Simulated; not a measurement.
Results of a calculation; reference values are marked as such.
Species: Pu51+. Configuration: [Kr] 4d7 (the NIST ground configuration). Level of theory: non-relativistic Kohn-Sham, TPSS, spin-polarised, spherical densities, point nucleus; open shells are filled with parallel spins first (spin-orbit coupling, left out, can overturn this in heavy ions); meta-GGA in the generalised Kohn-Sham scheme; relativity is left out, which matters for an element this heavy (a radial shooting solver on a logarithmic mesh with Libxc functionals).

Normalised radial functions P(r) = r R(r), r in bohr:

r          4s down  4d down
0.0006021   0.0970   0.0000
0.0006788   0.1086   0.0000
0.0007654   0.1214   0.0000
0.000863    0.1356   0.0000
0.000973    0.1513   0.0000
0.001097    0.1685   0.0000
0.001237    0.1874   0.0001
0.001395    0.2081   0.0001
0.001572    0.2306   0.0001
0.001773    0.2549   0.0002
0.001999    0.2810   0.0002
0.002254    0.3089   0.0003
0.002541    0.3383   0.0005
0.002865    0.3690   0.0007
0.00323     0.4007   0.0010
0.003613    0.4307   0.0013
0.004074    0.4624   0.0019
0.004593    0.4930   0.0027
0.005179    0.5212   0.0037
0.005839    0.5454   0.0052
0.006584    0.5639   0.0073
0.007423    0.5746   0.0103
0.00837     0.5750   0.0143
0.009437    0.5624   0.0198
0.01064     0.5339   0.0273
0.012       0.4865   0.0376
0.01353     0.4177   0.0513
0.01525     0.3254   0.0698
0.0172      0.2085   0.0942
0.01939     0.0676   0.1262
0.02186    -0.0944   0.1676
0.02465    -0.2719   0.2205
0.02779    -0.4554   0.2869
0.03133    -0.6317   0.3688
0.03533    -0.7838   0.4674
0.03983    -0.8915   0.5829
0.04491    -0.9333   0.7137
0.05063    -0.8892   0.8555
0.05709    -0.7447   1.0008
0.06437    -0.4956   1.1377
0.07258    -0.1527   1.2496
0.08183     0.2542   1.3161
0.09226     0.6750   1.3136
0.104       1.0430   1.2190
0.1173      1.2832   1.0137
0.1322      1.3274   0.6896
0.1491      1.1315   0.2545
0.1668      0.7297  -0.2273
0.188       0.1097  -0.7795
0.212      -0.6117  -1.3058
0.239      -1.3055  -1.7357
0.2695     -1.8402  -2.0062
0.3039     -2.1180  -2.0782
0.3426     -2.1053  -1.9504
0.3863     -1.8456  -1.6643
0.4356     -1.4341  -1.2873
0.4911     -0.9852  -0.8962
0.5537     -0.5953  -0.5575
0.6243     -0.3134  -0.3066
0.7039     -0.1417  -0.1468
0.7936     -0.0542  -0.0603
0.8948     -0.0172  -0.0208
1.009      -0.0044  -0.0059

4s down: eigenvalue -3326.4 eV, 3 radial nodes at r = 0.0204, 0.0760, 0.192 bohr, <r> = 0.325 bohr, 90 % of the charge inside 0.457 bohr. 4d down: eigenvalue -2966.6 eV, 1 radial node at r = 0.158 bohr, <r> = 0.308 bohr, 90 % of the charge inside 0.446 bohr.

Timing: the calculation behind this took 0.12 s of wall time on one thread (processor not recorded).
